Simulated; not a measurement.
Th LVII, configuration [Ar] 3d10 4s2 4p4 (the NIST ground configuration). Method: Dirac Kohn-Sham, relativistic LDA (MacDonald-Vosko exchange, VWN5 correlation), spin-unpolarised, spherical densities, finite nucleus; open shells fill j = l - 1/2 first; Fermi nuclear charge, rms radius 5.7848 fm; computed with a radial shooting solver on a logarithmic mesh with Libxc functionals.

Radial electron density D(r) = 4 pi r^2 rho(r):

| r (bohr) | D(r) (e/bohr) |
|---|---|
| 0.001133 | 23.75 |
| 0.001277 | 27.77 |
| 0.00144 | 32.36 |
| 0.001624 | 37.56 |
| 0.001831 | 43.40 |
| 0.002064 | 49.91 |
| 0.002309 | 56.58 |
| 0.002603 | 64.34 |
| 0.002935 | 72.68 |
| 0.003309 | 81.48 |
| 0.003731 | 90.57 |
| 0.004207 | 99.73 |
| 0.004743 | 108.7 |
| 0.005348 | 117.0 |
| 0.005981 | 124.0 |
| 0.006744 | 130.2 |
| 0.007604 | 134.6 |
| 0.008573 | 137.0 |
| 0.009666 | 137.3 |
| 0.0109 | 135.5 |
| 0.01229 | 132.2 |
| 0.01385 | 127.9 |
| 0.0155 | 124.0 |
| 0.01747 | 121.1 |
| 0.0197 | 120.8 |
| 0.02221 | 124.0 |
| 0.02504 | 130.9 |
| 0.02824 | 141.0 |
| 0.03184 | 152.4 |
| 0.0359 | 162.7 |
| 0.04015 | 168.6 |
| 0.04527 | 168.9 |
| 0.05104 | 162.4 |
| 0.05755 | 150.8 |
| 0.06489 | 138.2 |
| 0.07316 | 129.4 |
| 0.08249 | 128.2 |
| 0.093 | 134.8 |
| 0.104 | 144.5 |
| 0.1173 | 151.7 |
| 0.1322 | 148.8 |
| 0.1491 | 132.9 |
| 0.1681 | 107.2 |
| 0.1895 | 79.73 |
| 0.2137 | 58.05 |
| 0.241 | 45.19 |
| 0.2695 | 38.91 |
| 0.3039 | 33.53 |
| 0.3426 | 26.30 |
| 0.3863 | 17.50 |
| 0.4356 | 9.494 |
| 0.4911 | 4.092 |
| 0.5537 | 1.369 |
| 0.6243 | 0.3469 |
| 0.6983 | 0.07310 |
| 0.7873 | 0.009951 |
| 0.8877 | 0.0009322 |

D(r) has 3 maxima, at r = 0.00921, 0.0428, 0.121 bohr, and minima at 0.0188, 0.0793 bohr, inside which lie 2.07, 10.94 electrons.

The calculation behind this took 0.09 s (wall time) on one thread (processor not recorded).
